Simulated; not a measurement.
Cost and difference from CCSD(T) for PH5 (multiplicity 1, 67 basis functions): one start relaxed (with any descent from a saddle) and its vibrations computed at each level with the program in def2-TZVP; correlated levels with the program's default frozen cores. Costs are ratios of processor time on one shared machine, given to one figure, and levels within a factor of 2 count as equal; they include the program's searches for a lower electronic state, finite-difference vibrations and, for the cheapest levels, a share of start-up time. The cheapest run took about 4 core-seconds; the ratios of the correlated levels grow steeply with the size of the molecule.

End geometry at CCSD(T) (restricted):

```xyz
6

P      0.0000     0.0000     0.0000
H      0.0000     0.0000     1.4742
H      0.0000     0.0000    -1.4742
H      1.4225     0.0000     0.0000
H     -0.7112     1.2319     0.0000
H     -0.7112    -1.2319     0.0000
```
Charge 0, spin multiplicity 1.

| level | relative cost | geometry steps | largest bond-length difference (Å) | mean absolute wavenumber difference, modes matched by rank (cm⁻¹) |
|---|---|---|---|---|
| HF | 1 | 3 | 0.015 | 86 |
| MP2 | 3 | 5 | 0.007 | 36 |
| r2SCAN0 | 3 | 4 | 0.002 | 16 |
| CCSD(T) | 10 | 4 | zero by definition | zero by definition |

CCSD(T) costs about 10 times the cheapest level here. Below it, the mean wavenumber difference runs from 16 cm⁻¹ (r2SCAN0) to 86 cm⁻¹ (HF).

CCSD(T) is a level with limits of its own, so these are differences from it and not errors.
